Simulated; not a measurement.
A set of 12 reactions (group exchange), with CCSD(T)/CBS values in kJ/mol:

```tsv
reaction	ΔE
`CC(C)[O][Cd][OH]` + `COC(C)(C)C` → `CC(C)COC(C)(C)C` + `[OH][Cd][OH]`	-52.3
`C/N=C\[Se]C` + `[Cl][GaH2]` → `C[Se][GaH][Cl]` + `C=NC`	-126.6
`C#[C][AlH][NH2]` + `FCC=[Se]` → `[NH2][AlH][CH2]C=[Se]` + `C#CF`	91.0
`BO[SiH](C)F` + `BS` → `C[SiH](F)BS` + `BO`	126.9
`NB1CO1` + `BCC1CO1` → `BB1CO1` + `NCC1CO1`	178.7
`[SiH3]OB1N[SiH2]1` + `CC(F)I` → `CB1N[SiH2]1` + `FC(I)O[SiH3]`	129.5
`FB(S)O[SiH3]` + `CC` → `CCB(F)S` + `O[SiH3]`	126.4
`C[SiH2]CF` + `C=[CH][AlH][F]` → `C[SiH2][AlH][F]` + `C=CCF`	16.7
`[SiH3][N]([SiH3])[AlH][Cl]` + `[AlH2][SiH2][SiH3]` → `[AlH2][SiH]([SiH3])[SiH3]` + `[SiH3][NH][AlH][Cl]`	38.1
`CC(F)Br` + BH₃ → `BC(C)Br` + H–F	-110.5
`COC(=O)C(F)(F)F` + `CCO` → `COC(=O)CCO` + `FC(F)F`	-47.5
`O[SiH](Cl)[SiH2]F` + `ClC(Cl)I` → `F[SiH2][SiH](Cl)Cl` + `OC(Cl)I`	-14.9
```

Computed with an electronic-structure code on PBE0-D4/def2-TZVP structures; ΔE is electronic, products minus reactants. CCSD(T)/CBS is the MP2 limit (def2-TZVPP, def2-QZVPP) plus CCSD(T) − MP2 in def2-TZVPP, frozen cores. This one scheme is used for every species. DFT in def2-TZVPP. B3LYP here is the variant with VWN-RPA as its local correlation; programs differ in this. def2 core potentials past Kr. For Br, Cd, Ga, I, Se outer-core shells are correlated without core-valence functions, which leaves a few kJ/mol of doubt a bond. Scalar relativity is left out up to krypton. One conformer a species, not always the lowest. Close contacts that the SMILES don't draw, and that count in the energies: Br···B 2.28 Å in `BC(C)Br`.

(1) Give the mean, mean absolute and largest difference (level minus CCSD(T)/CBS, kJ/mol) for: PBE-D4, r2SCAN-D4, ωB97X-V, B2PLYP, PBE, PBE0, B3LYP, HF/def2-TZVPP, SCS-MP2/def2-TZVPP, CCSD(T)/def2-TZVPP, SCS-MP2/def2-QZVPP, HF/CBS(def2), MP2/CBS(def2), CCSD/CBS(def2). (An estimate is asked.)

The largest T1 diagnostic in the set is 0.017, for `[OH][Cd][OH]` (customary mark 0.02).

CCSD(T)/CBS is a level of theory with its own doubt, and the functionals carry their triple-zeta basis error, so these figures describe this set and don't rank the functionals.

## Answers

(1) Computed: 
```tsv
level	mean	mean absolute	largest
PBE-D4	-8.4	13.4	-28.3
r2SCAN-D4	-1.5	8.0	-16.3
ωB97X-V	0.6	5.6	22.6
B2PLYP	3.1	4.7	15.2
PBE	-7.3	13.8	-23.4
PBE0	-5.3	9.1	-18.1
B3LYP	2.6	7.0	24.5
HF/def2-TZVPP	11.1	15.2	50.5
SCS-MP2/def2-TZVPP	4.8	4.8	9.4
CCSD(T)/def2-TZVPP	0.7	1.8	4.8
SCS-MP2/def2-QZVPP	4.6	4.7	9.2
HF/CBS(def2)	12.0	15.5	50.3
MP2/CBS(def2)	0.9	5.0	-11.7
CCSD/CBS(def2)	1.4	2.2	6.1
```

Wall times of runs on species here (2 to 27 atoms): PBE-D4/def2-TZVPP single point (48 runs), 0.2 to 9.5 s each on 2 to 4 threads, plus one NVIDIA H100 GPU for 6 of the runs; wB97X-V/def2-TZVPP single point (48 runs), 0.4 to 19 s each on 2 to 4 threads, plus one NVIDIA H100 GPU for 6 of the runs; MP2/def2-QZVPP single point (39 runs), 1.9 to 76 s each on 2 to 4 threads, plus one NVIDIA H100 GPU for 7 of the runs; PBE0-D4/def2-TZVP vibrational analysis (38 runs), 1.2 s to 6.6 min each on 2 to 4 threads, plus one NVIDIA H100 GPU for 4 of the runs. They ran on various AMD EPYC, Arm Neoverse and Intel Xeon processors (where recorded). Some hosts and some GPUs were shared, and the program was a development build.
